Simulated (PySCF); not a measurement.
Zero-point energy (kcal/mol) of eight silicon and germanium compounds: PBE-D3(BJ) beside B3LYP-D3(BJ), computed with PySCF for isolated molecules in the bases named; differences from unrounded values. The eight are the first of their class met in an unordered collection, after screening for sound electronic states; none was chosen by its value. Each level has its own optimised geometry.

```csv
molecule,basis,B3LYP-D3(BJ),PBE-D3(BJ),difference
"Si(CCH)2(Cl)(H) (C₄H₃ClSi), SMILES C#C[SiH](Cl)C#C",def2-SVP,30.98,29.98,-1.00
"AsFH4O2Si, SMILES [AsH2][Si](F)(O)O",def2-SVP,29.75,28.91,-0.84
"C2H10OSi3, SMILES [Si@@H](C=O)([SiH3])C[SiH3]",def2-SVP,65.36,63.32,-2.04
"C2H10N2Si2, SMILES CN[Si@@H]1NC[SiH2]1",def2-SVP,77.83,75.67,-2.16
"C4H5FSi, SMILES C#C/C(F)=C/[SiH3]",def2-SVP,43.21,41.82,-1.39
"CH₂ClFO₂Si, SMILES O=CO[Si@@H](F)Cl",def2-SVP,23.99,23.17,-0.82
"Ge(OMe)(SiH3) (CH₆GeOSi), SMILES C[O][Ge][SiH3] (connectivity only; charge and spin as stated), neutral, multiplicity 1",def2-SVP,40.99,39.73,-1.26
"disilanyl(ethenyl)silane (C₂H₁₀Si₃), SMILES C([SiH2][SiH2][SiH3])=C",def2-SVP,63.39,61.44,-1.96
```

PBE-D3(BJ) lies below B3LYP-D3(BJ) in 8 and above it in 0 of the eight; the mean signed difference is -1.43 and the largest -2.16 kcal/mol.
